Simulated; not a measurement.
input.yaml

```yaml
crystal:
  periodic: [false, false, false]
  atoms:
    - { symbol: Al, position_ang: [-0.40048, -0.15603, 0.512684] }
    - { symbol: O, position_ang: [1.907011, 0.295025, -1.602656] }
    - { symbol: "N", position_ang: [-1.268211, -1.401629, -0.415951] }
    - { symbol: "N", position_ang: [0.517009, -0.515338, 1.988944] }
    - { symbol: H, position_ang: [1.341775, 1.041849, -1.340376] }
    - { symbol: "N", position_ang: [-0.524171, 1.614211, -0.096466] }
    - { symbol: H, position_ang: [1.34732, -0.206729, -2.21105] }
    - { symbol: H, position_ang: [-2.056142, -1.236773, -1.034437] }
    - { symbol: H, position_ang: [-1.08832, -2.398656, -0.354288] }
    - { symbol: H, position_ang: [0.481605, -1.39247, 2.498389] }
    - { symbol: H, position_ang: [1.272757, 0.056066, 2.354459] }
    - { symbol: H, position_ang: [-0.348055, 2.403508, 0.519597] }
    - { symbol: H, position_ang: [-1.181999, 1.897065, -0.818849] }
basis:
  gaussian: { orbitals: def2-SVP }
hamiltonian:
  xc: b3lyp
relax:
  f_tol: 0.03
  max_steps: 50
```

Run as:

```bash
$ dft run input.yaml --threads 2 --pin off --max-ram 3072MiB --backend cpu --events-out ev --progress --plain --runs-dir out
```

Hardware: 2 threads of Arm Neoverse V1 (shared host).

Question: Roughly how long does this run take, and how much memory?

Answer: 61 s, with a peak of 0.25 GiB, for 18 ionic steps.
